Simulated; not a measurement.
Reactions of `FC(F)CBr`.

Program: an electronic-structure code. Geometries: PBE0-D4/def2-TZVP. ΔE: electronic, gas phase. CCSD(T)/CBS is the MP2 limit (def2-TZVPP, def2-QZVPP) plus CCSD(T) − MP2 in def2-TZVPP, frozen cores. This one scheme is used for every species, atoms too. For atomizations the MP2-based limit and the directly extrapolated one differ by several kJ/mol either way, and by 10 to 25 for some Ge, Se and Sn compounds, so smaller differences from it don't rank the levels. Functionals use def2-TZVPP. No spin–orbit coupling; open shells (•) take unrestricted orbitals. Spin–orbit coupling would lower the free atoms: a little for C, F; clearly for Br. For Br outer-core shells are correlated without core-valence functions, so the limit isn't a true one: a few kJ/mol of doubt a bond, and 10 to 20 or more in all where bonds break to atoms. Scalar relativity is left out up to krypton. One conformer a species, not always the lowest. Close contacts that the SMILES don't draw, and that count in the energies: O···B 1.68 Å in `BCO`.

| reaction | ωB97X-V (kJ/mol) | B2PLYP (kJ/mol) | PBE0-D4 (kJ/mol) | CCSD(T)/CBS(def2) (kJ/mol) |
| --- | --- | --- | --- | --- |
| `FC(F)CBr` → `F[CH]F`• + `[CH2]Br`• | 404 | 386 | 390 | 413 |
| `FC(F)CBr` → `FCC(F)Br` | 41 | 40 | 41 | 41 |
| `FC(F)CBr` → Br• + `[CH2]C(F)F`• | 318 | 303 | 314 | 328 |
| `FC(F)CBr` → `F[C]F` + `CBr` | 252 | 242 | 266 | 250 |
| `FC(F)CBr` → Br• + 2 C• + 2 F• + 3 H• | 2945 | 2903 | 2960 | 2945 |
| `FC(F)CBr` + CH₃OH → `COC(F)F` + `CBr` | -18 | -18 | -17 | -10 |
| `FC(F)CBr` + `BCO` → `BCOC(F)F` + `CBr` | -14 | -14 | -9 | -6 |
| `FC(F)CBr` → `FC(F)Br` + `[CH2]` (triplet) | 465 | 443 | 447 | 457 |
| `FC(F)CBr` + H₂ → `CC(F)F` + HBr | -88 | -91 | -89 | -86 |
| `FC(F)CBr` + H₂ → `CBr` + `FCF` | -41 | -49 | -44 | -41 |

Largest T1 diagnostic: 0.017, for `F[C]F`.

Wall times of runs on species here (2 to 11 atoms): PBE0-D4/def2-TZVPP single point (17 runs), 0.05 to 2.9 s each on 2 to 4 threads; PBE0-D4/def2-TZVP vibrational analysis (16 runs), 0.15 s to 2.1 min each on 2 to 4 threads, plus one NVIDIA H100 GPU for one of the runs. They ran on various AMD EPYC, Arm Neoverse and Intel Xeon processors (where recorded). Some hosts and some GPUs were shared with other jobs. The program was a development build.
